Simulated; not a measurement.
Values are calculated unless marked as measured or tabulated.
Question: Neutral francium, 87 electrons, occupied as [Rn] 7p1 (not the ground configuration). Code: a radial shooting solver on a logarithmic mesh with Libxc functionals. Model: scalar-relativistic Kohn-Sham, PBE, spin-unpolarised, spherical densities, point nucleus. Some entries of the table are withheld. Estimate them.

| orbital | occ. | eigenvalue (eV) | <r> (bohr) | <r^2> (bohr^2) |
|---|---|---|---|---|
| 1s | 2 | -101421.8 | 0.01479 | 0.0003051 |
| 2s | 2 | -18554.83 | 0.06218 | 0.004594 |
| 2p | 6 | -15676.91 | 0.05719 | (1) |
| 3s | 2 | -4578.044 | 0.1604 | (2) |
| 3p | 6 | (3) | 0.1635 | 0.03102 |
| 3d | 10 | -3005.241 | 0.1484 | 0.02575 |
| 4s | 2 | -1108.766 | 0.3501 | 0.1382 |
| 4p | 6 | -843.5539 | 0.3751 | 0.1597 |
| 4d | 10 | -556.8622 | 0.3914 | 0.1764 |
| 4f | 14 | (4) | 0.3972 | (5) |
| 5s | 2 | -223.2764 | 0.7497 | 0.6283 |
| 5p | 6 | -145.0331 | 0.8475 | 0.8069 |
| 5d | 10 | -59.1056 | 1.034 | (6) |
| 6s | 2 | -29.9395 | 1.761 | 3.476 |
| 6p | 6 | -13.6408 | 2.243 | 5.703 |
| 7p | 1 | -1.2726 | 8.020 | 72.31 |

Answer: 
(1) 2p <r^2> (bohr^2): 0.004006
(2) 3s <r^2> (bohr^2): 0.02945
(3) 3p eigenvalue (eV): -3767.356
(4) 4f eigenvalue (eV): -245.6654
(5) 4f <r^2> (bohr^2): 0.1863
(6) 5d <r^2> (bohr^2): 1.221

Timing: the calculation behind this took 0.24 s (wall time) on one thread (processor not recorded).
